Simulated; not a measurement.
Reaction (formal exchange of groups at a Ge–O bond): `F[SiH](Cl)[O][GeH3]` + `CC(C)(F)F` → `C[C](F)(F)[GeH3]` + `CO[SiH](F)Cl`

Computed with an electronic-structure code on PBE0-D4/def2-TZVP structures; ΔE is electronic, products minus reactants. CBS: MP2 limit from def2 TZ/QZ plus the TZ coupled-cluster correction, frozen cores. Functionals use def2-TZVPP. For Ge outer-core shells are correlated without core-valence functions, which leaves a few kJ/mol of doubt a bond. Scalar relativity is left out up to krypton. Each species was taken in one conformer, which may not be the lowest.

Q: Is it downhill or uphill in electronic energy at CCSD(T)/CBS, and by how much? (Estimate.)

A: the program gave: Uphill: ΔE = +161.6 kJ/mol.

Q: What do these levels give: PBE0-D4, B2PLYP, PBE0, HF/def2-TZVPP, CCSD/def2-TZVPP, HF/CBS(def2)? (An estimate is asked.)

A: Computed: PBE0-D4 153.8, B2PLYP 160.5, PBE0 153.7, HF/def2-TZVPP 179.1, CCSD/def2-TZVPP 165.5, HF/CBS(def2) 180.8 kJ/mol.

Largest T1 diagnostic among the species: 0.012.

From PBE to PBE0 (25 % exact exchange), in def2-TZVPP and without D4, ΔE moves by +11.1 kJ/mol. In def2-TZVPP, CCSD(T) changes the Hartree–Fock value by −15.8 kJ/mol (the triples alone add −2.2 kJ/mol) and MP2 changes it by −9.5 kJ/mol.

Wall times of runs on species here (9 to 11 atoms): PBE0-D4/def2-TZVPP single point (4 runs), 1.3 to 3.6 s each; CCSD(T)/def2-TZVPP single point (4 runs), 27 s to 5.4 min each. They ran on 4 threads of Arm Neoverse V2 or Intel Xeon 6975P-C. The hosts were shared, so the times are rough. The program was a development build.
